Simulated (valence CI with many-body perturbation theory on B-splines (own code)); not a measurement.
Results of a calculation; reference values are marked as such.
## No70+: input, log and results

Method: relativistic CI+MBPT: four valence electrons over a frozen Dirac-Fock core [Ar] 3d10, radial functions for each j: 11 s, 11 p, 10 d, 8 f, 5 g, 2 h, with the one-electron correlation potential Σ1 (screened to all orders), the two-electron term Σ2, the three-electron term Σ3, Breit, model QED; selected single and double excitations, second order for the rest, scaled by the run's own slope (own B-spline code, finite nucleus).

Command, and the settings that its task file holds:

```sh
python run_cv.py task.json out
```

```
atom No  Z=102  mass_number=259  rms_radius_fm=5.8989
core [Ar] 3d10
valence 4s2 4p2
avg = 1
basis = M
breit = 1
cap = 32000
capref = 2000
cscale = 1
de = 0.0
dress = 0
eps = 2e-08
extrap = 1
h = 0.27
hh = 1
l2 = 3
lcore = 6
maxit = 60
n2 = 5
natural = 1
nlev = 150
nno = [5, 5, 5, 4, 2, 1]
nroot = 36
nsp = [6, 6, 5, 4, 3, 1]
pt2 = 1
qed = 1
rpa = 1
s1 = 1
s2 = 1
s3 = 1
screen = 1
tol = 2e-05
whole = 1
```

It took 2.7 min on 1 thread of Arm Neoverse V1, with other jobs on the host.

Log. The first blocks belong to the next ion, which gives the ionisation energy. Fields: 2J, parity (1 odd), roots, reference size, generating configurations, candidates as configurations/state functions, variational space P, stored matrix elements, Davidson steps; e2 is the range of second-order energies in hartree. The first line gives the box (bohr), its intervals, the orbitals and the steps of their self-consistent field. Window is the range of levels sought, series limit the energy at which the first omitted orbital would enter, core excitation an estimate of the first excitation out of the core, left out the lowest levels not solved, and shifts from estimates the range by which levels moved from their first estimate, all in cm⁻¹.

```
rmax 3.3 intervals 57 orbitals 83 references ['4s2 4p2', '4s2 4p 4d', '4s 4p3', '4s2 4p 4f', '4s2 4d2'] scf 3 t 1.7
2J=1 par=1 roots 2 ref 23 generators 3 cand 4477/6650 P 1925/2878 nnz 1.6e+06 it 5
2J=1 par=1 roots 2 ref 23 generators 7 cand 5259/8234 P 2410/3673 nnz 2.4e+06 it 4
   second order: generators 9 cand 4774/7439 e2 -0.00001 -0.00000
reference levels 1233, estimated 683, window 16035362 1/cm; series limit 35060002, core excitation 27710576
2J=0 par=0 roots 10 ref 43 generators 17 cand 26464/48572 P 4228/6400 nnz 2.8e+06 it 5
2J=0 par=0 roots 10 ref 43 generators 30 cand 29732/60546 P 11782/19781 nnz 2.2e+07 it 6
   second order: generators 35 cand 23521/50755 e2 -0.00006 -0.00000
2J=2 par=0 roots 13 ref 88 generators 15 cand 30652/152270 P 2149/6689 nnz 4.4e+06 it 5
2J=2 par=0 roots 13 ref 88 generators 25 cand 35943/188995 P 8522/32000 nnz 6.5e+07 it 8
   second order: generators 34 cand 36711/205369 e2 -0.00049 -0.00010
2J=4 par=0 roots 22 ref 127 generators 25 cand 35501/239706 P 2240/7228 nnz 5.2e+06 it 7
2J=4 par=0 roots 22 ref 127 generators 44 cand 40832/299286 P 8217/31995 nnz 6.2e+07 it 8
   second order: generators 52 cand 43503/346783 e2 -0.00189 -0.00040
2J=4 par=1 roots 29 ref 145 generators 29 cand 38523/280454 P 2041/7056 nnz 5.2e+06 it 7
2J=4 par=1 roots 29 ref 145 generators 50 cand 40861/298962 P 7919/32000 nnz 5.9e+07 it 9
   second order: generators 65 cand 50617/416933 e2 -0.00263 -0.00076
2J=2 par=1 roots 22 ref 114 generators 28 cand 36807/181840 P 2408/6400 nnz 3.8e+06 it 6
2J=2 par=1 roots 22 ref 114 generators 45 cand 38818/203418 P 9762/31997 nnz 5.4e+07 it 8
   second order: generators 61 cand 47711/279495 e2 -0.00155 -0.00037
2J=6 par=1 roots 26 ref 140 generators 28 cand 40275/332236 P 1823/6461 nnz 4.4e+06 it 10
2J=6 par=1 roots 26 ref 140 generators 47 cand 41190/344213 P 7674/31998 nnz 5.9e+07 it 10
   second order: generators 62 cand 49721/472816 e2 -0.00279 -0.00103
2J=6 par=0 roots 14 ref 108 generators 15 cand 31120/229666 P 1829/7182 nnz 5.6e+06 it 5
2J=6 par=0 roots 14 ref 108 generators 29 cand 36546/293291 P 6925/31999 nnz 6.6e+07 it 10
   second order: generators 36 cand 41614/366167 e2 -0.00137 -0.00065
2J=8 par=0 roots 10 ref 91 generators 17 cand 34589/282802 P 2081/7183 nnz 5.3e+06 it 5
2J=8 par=0 roots 10 ref 91 generators 26 cand 35337/295943 P 7522/31993 nnz 6.3e+07 it 7
   second order: generators 40 cand 38690/352773 e2 -0.00150 -0.00047
2J=0 par=1 roots 8 ref 43 generators 15 cand 27754/51615 P 4177/6400 nnz 2.7e+06 it 5
...
2J=10 par=0 roots 3 ref 52 generators 12 cand 29435/221656 P 6932/32000 nnz 8e+07 it 5
   second order: generators 24 cand 34867/304473 e2 -0.00025 -0.00009
2J=10 par=1 roots 8 ref 76 generators 12 cand 30997/230437 P 2179/6386 nnz 3.9e+06 it 5
2J=10 par=1 roots 8 ref 76 generators 26 cand 37096/301658 P 7418/31995 nnz 6.3e+07 it 7
   second order: generators 36 cand 40279/353256 e2 -0.00089 -0.00039
2J=12 par=1 roots 2 ref 41 generators 5 cand 17777/112673 P 1977/6397 nnz 4.7e+06 it 4
2J=12 par=1 roots 2 ref 41 generators 8 cand 23049/161030 P 5517/26133 nnz 6.7e+07 it 5
   second order: generators 19 cand 29121/227048 e2 -0.00011 -0.00008
left out: unestimated 20808049, estimated 16901750, shifts from estimates -14 to 78
operators 3.1
```

The Davidson iterations converged.

The last digits are not significant, and no measured levels were compared; by estimate large intervals hold to a few tenths of a per cent, small ones and those within an open d or f shell to about a per cent. Among the levels kept, up to 610 cm⁻¹ of a level comes from second order outside the variational space, and about a tenth of that is noise between levels of different J, which matters for small intervals.

```
Valence energy                            : -879.4832 hartree
Ionisation energy                         : 5753.8 eV (NIST: 5750 ± 60 eV (theoretical))
Reference configurations for the orbitals : 4s2 4p2, 4s2 4p 4d, 4s 4p3, 4s2 4p 4f, 4s2 4d2
Radial orbitals                           : 83
Box radius                                : 3.267 bohr
Largest variational space                 : 32000
Lowest levels                             : (4s^2 4p1/2^2) J=0 0.0, (4s^2 4p1/2 4p3/2) J=1 546.4, (4s^2 4p1/2 4p3/2) J=2 552.8, (4s 4p1/2^2 4p3/2) J=2 725.5, (4s 4p1/2^2 4p3/2) J=1 747.7, (4s^2 4p1/2 4d3/2) J=2 802.1, (4s^2 4p1/2 4d3/2) J=1 833.0, (4s^2 4p1/2 4d5/2) J=2 925.1, (4s^2 4p1/2 4d5/2) J=3 927.1, (4s 4p1/2^2 4d3/2) J=1 983.2, (4s 4p1/2^2 4d3/2) J=2 989.7, (4s 4p1/2^2 4d5/2) J=3 1102.0, (4s^2 4p3/2^2) J=2 1104.4, (4s 4p1/2^2 4d5/2) J=2 1114.9 eV
```

Levels are named by their leading jj configuration (3d3/2^4 stands for four electrons in 3d with j = 3/2), which in mixed levels can hold well under half, so a name can repeat and another be missing.
